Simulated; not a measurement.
Here is a job for the program.
Input:
```yaml
crystal:
  periodic: [false, false, false]
  atoms:
    - {symbol: Si, position_ang: [0.30534902, 0.30108305, 0.30322167]}
    - {symbol: Cl, position_ang: [-0.85134863, -0.87589088, 1.47732074]}
    - {symbol: Cl, position_ang: [1.47133362, -0.85554212, -0.88186222]}
    - {symbol: Cl, position_ang: [-0.87144888, 1.48348225, -0.84517049]}
basis:
  gaussian:
    orbitals: def2-SVP
hamiltonian:
  xc: b3lyp5
magnetization: {spin_polarized: true, initial_magnetization: 1}
```

Q: What is the computed number of basis functions (B3LYP5/def2-SVP)?

A: 72

Q: What total energy does B3LYP5/def2-SVP give?

A: -1669.469368 Ha

Q: Give the <S^2> at the level B3LYP5/def2-SVP.

A: 0.751
